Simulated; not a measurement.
Someone meant to run HF/def2-SVP run with an electronic-structure code on AuCl (SMILES [Cl][Au]), singlet, geometry from GFN2-xTB (such geometries of metal compounds can be far from the true shape) (core potentials on Au).

Here is a job for the program.
Input:
```yaml
crystal:
  periodic: [false, false, false]
  atoms:
    - {symbol: Au, position_ang: [-0.00000000, -0.00000000, -0.39608010]}
    - {symbol: Cl, position_ang: [0.00000000, 0.00000000, 1.84060754]}
basis:
  gaussian:
    orbitals: def2-SVP
hamiltonian:
  xc: hf
total_charge: 0.5
```

What the program printed (banner, timings and long lists left out):

```
Error: invalid value for `total_charge`: a molecule in open space takes a whole number
```

Question: What went wrong, and how is it mended?

Answer: The charge isn't a whole number. The program stops before any SCF cycle: `Error: invalid value for 'total_charge': a molecule in open space takes a whole number`. Mend: a whole number.
```diff
   xc: hf
-total_charge: 0.5
```
The mended run converges to -594.15993 Eh.
